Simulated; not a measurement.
The numbers below are computed, except where a source is named.
All-electron atom: Bk66+ in [Ar] 3d10 4s2 4p1. Level of theory: scalar-relativistic Kohn-Sham, PBE, spin-unpolarised, spherical densities, point nucleus (a radial shooting solver on a logarithmic mesh with Libxc functionals).

Unscreened Slater integrals over Kohn-Sham orbitals (hartree). Empty in this configuration: 4d.

F0(4p,4p): 3.2311
F2(4p,4p): 1.6647
F0(4p,4s): 3.3056
G1(4p,4s): 2.1947
F0(4p,3d): 4.0735
F2(4p,3d): 1.2192
G1(4p,3d): 0.39347
G3(4p,3d): 0.40291
F0(4p,3p): 4.0060
F2(4p,3p): 1.2954
G0(4p,3p): 0.35812
G2(4p,3p): 0.42799
F0(4p,4d): 3.2519
F2(4p,4d): 1.6465
G1(4p,4d): 2.0227
G3(4p,4d): 1.3043
F0(4s,4s): 3.3901
F0(4s,3d): 4.2153
G2(4s,3d): 0.42891
F0(4s,3p): 4.1423
G1(4s,3p): 0.44078
F0(4s,4d): 3.3313
G2(4s,4d): 1.6455
F0(3d,3d): 7.2019
F2(3d,3d): 3.7006
F4(3d,3d): 2.3885
F0(3d,3p): 6.7486
F2(3d,3p): 3.2440
G1(3d,3p): 3.5225
G3(3d,3p): 2.3399
F0(3d,4d): 4.1725
F2(3d,4d): 1.3079
F4(3d,4d): 0.67172
G0(3d,4d): 0.40975
G2(3d,4d): 0.53688
G4(3d,4d): 0.42760
F0(3p,3p): 6.4940
F2(3p,3p): 3.2314
F0(3p,4d): 4.0641
F2(3p,4d): 1.3022
G1(3p,4d): 0.32171
G3(3p,4d): 0.34169
F0(4d,4d): 3.2861
F2(4d,4d): 1.6609
F4(4d,4d): 1.1349

Derived for the open shells (J is the average intra-shell exchange parameter used in DFT+U). 4p: J = F2/5 = 0.3329 hartree.

Cost: the calculation behind this took 0.11 s on one thread (processor not recorded).
